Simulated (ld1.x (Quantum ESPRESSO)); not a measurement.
# Pseudopotential generation for bromine (Br): ultrasoft, PBEsol, scalar-relativistic.

ld1.x (Quantum ESPRESSO) 7.5 input, shortened:

```
&input
   title='Br', zed=35., rel=1, dft='PBESOL', iswitch=3,
   config='[Ar] 3d10 4s2 4p4.75'
 /
 &inputp
   pseudotype=3, tm=.true., lloc=-2, rcloc=0.55,
   nlcc=.false.,
   which_augfun='PSQ', rmatch_augfun_nc=.true.
 /
6
3S  1  0   2.00   0.00  0.85  1.05  0.0
4S  2  0   2.00   0.00  0.85  1.05  0.0
3P  2  1   6.00   0.00  0.85  1.15  0.0
4P  3  1   4.75   0.00  0.85  1.15  0.0
3D  3  2  10.00   0.00  0.60  0.70  0.0
3D  3  2   0.00  -1.80  0.60  0.70  0.0
 &test
   configts(1)='3s2 3p6 3d10 4s2 4p4.75'
 /
```

All-electron outer shells of the reference configuration (PBEsol, scalar-relativistic, ld1.x):

| shell | level (eV) | outermost node (bohr) | outermost maximum (bohr) |
| --- | --- | --- | --- |
| 2s | -1734.46 | 0.06 | 0.16 |
| 2p | -1530.49 | – | 0.13 |
| 3s | -240.26 | 0.23 | 0.48 |
| 3p | -175.88 | 0.21 | 0.48 |
| 3d | -69.33 | – | 0.43 |
| 4s | -22.57 | 0.67 | 1.41 |
| 4p | -10.13 | 0.70 | 1.66 |

Question: Estimate the cutoffs (Ry, on a coarse ladder) from which the occupation-weighted sum of valence levels, in a spherical-Bessel basis at the reference potential, stays within 10 and 1 mRy of its value at 400 Ry.

Answer: over 300 Ry and over 300 Ry.

Question: What does a ghost test show?

Answer: No extra level below or beside the all-electron valence levels (s, p, d, f tested).

Question: Is the overlap operator S = 1 + Σ q|β⟩⟨β| positive definite (Bessel basis up to 400 Ry)?

Answer: Yes: its lowest eigenvalue is 0.06 (s channel).

Question: Which valence shell sets the plane-wave cutoff?

Answer: 3d: its level needs over 300 Ry to come within 1 mRy, against 140 Ry for 4s.

Its largest configuration-test error is -3.1 meV (3s2 3p6 3d10 4s2 4p3). Test run stopped at test 4 of 7 (negative rho).

The run behind this took 5.3 s of wall time on one thread (processor not recorded).
